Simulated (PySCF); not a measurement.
## `C(#C)[C@H]1CC(=C\F)/C1=C/C`, C9H9F

Cartesian coordinates in Å; atom numbers follow the order of the lines, from 1:
```xyz
19

C     1.3337   -2.7476   -0.2894
C     1.1739   -1.6359    0.1251
C     0.9635   -0.2838    0.5811
C     1.7557    0.8148   -0.1794
C     0.4384    1.4268   -0.5820
C     0.0988    2.5067   -1.2675
F     1.0246    3.3385   -1.7874
C    -0.3176    0.3774    0.0880
C    -1.6038    0.0770    0.2133
C    -2.1212   -1.1095    0.9516
H     1.4789   -3.7265   -0.6364
H     1.0847   -0.2356    1.6671
H     2.3849    1.4472    0.4446
H     2.3435    0.4399   -1.0160
H    -0.9079    2.8337   -1.4783
H    -2.3462    0.7180   -0.2446
H    -1.3073   -1.7064    1.3542
H    -2.7139   -1.7327    0.2826
H    -2.7726   -0.7927    1.7661
```

Method used: GIAO BHandHLYP/pcSseg-1 magnetisability, rotational g tensor and spin-rotation constants, non-relativistic, gas phase (PySCF). Geometry: GFN2-xTB.

Give the nuclear spin-rotation constants along the inertial axes (H = +C I·J) beside the isotropic shieldings.

Rotational constants 1.9920, 0.8838, 0.6601 GHz. A star marks the isotopologue with that one atom substituted, in its own axes.
```tsv
atom	isotope	Caa (kHz)	Cbb (kHz)	Ccc (kHz)	mean (kHz)	σ (ppm)
F7	19F	2.225	0.850	0.161	1.079	336.8
H11	1H	-0.093	-0.081	-0.049	-0.074	30.0
H12	1H	-0.187	-0.093	0.021	-0.087	28.5
H13	1H	-0.171	-0.074	-0.001	-0.082	28.8
H14	1H	-0.220	-0.012	-0.033	-0.088	29.1
H15	1H	-0.189	0.069	-0.057	-0.059	24.6
H16	1H	-0.079	0.007	-0.058	-0.043	26.0
H17	1H	-0.115	-0.022	-0.065	-0.067	29.6
H18	1H	-0.162	-0.088	-0.006	-0.086	30.0
H19	1H	-0.208	-0.025	-0.040	-0.091	30.2
C1	13C*	0.383	0.242	0.154	0.260	107.9
C2	13C*	0.364	0.279	0.167	0.270	97.3
C3	13C*	0.341	0.126	0.101	0.189	159.3
C4	13C*	0.285	0.167	0.105	0.185	154.5
C5	13C*	0.713	0.353	0.119	0.395	57.4
C6	13C*	0.662	0.395	0.169	0.409	33.5
C8	13C*	0.911	0.295	0.139	0.448	43.5
C9	13C*	0.870	0.287	0.113	0.423	57.2
C10	13C*	0.263	0.138	0.085	0.162	169.9
```
For the geometry as given, no vibrational averaging.

The PySCF run behind this (19 atoms in its input) needed 37 s of wall time on one thread of Intel Xeon 6975P-C, with a peak memory of 0.99 GiB. The host was shared with other jobs, which can slow a run.
